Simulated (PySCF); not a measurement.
Constitutional and geometric isomers with formula CH3B2N. All species are isolated molecules in the gas phase. One relaxed conformer stands for each flexible species; it need not be the lowest. Strings in code marks are SMILES.

Method: PBE-D3(BJ)/def2-TZVP // PBE0-D3(BJ)/def2-TZVP (PySCF). Delta-SCF ions had no search for a lower state. Excitations are Tamm–Dancoff values on a coarser integration grid. The basis has no diffuse functions, so Rydberg states are missing or too high.

```csv
species,brightest of the four lowest singlets (TDA) (eV),HOMO–LUMO gap (eV),vertical ionisation energy (Delta-SCF) (eV)
`[H]/B=C\B=N`,–,3.02,8.96
`NC1=BB1`,5.30,2.51,8.78
`C=NB=B`,…,0.74,…
`C(=BN)=B`,–,3.40,…
`N=BB=C`,5.97,2.51,8.99
`NB1B=C1`,5.69,…,9.20
```

Complete the blanks.


- `C=NB=B`, brightest of the four lowest singlets (TDA) (eV): 3.29
- `C=NB=B`, vertical ionisation energy (Delta-SCF) (eV): 7.45
- `C(=BN)=B`, vertical ionisation energy (Delta-SCF) (eV): 8.60
- `NB1B=C1`, HOMO–LUMO gap (eV): 3.12
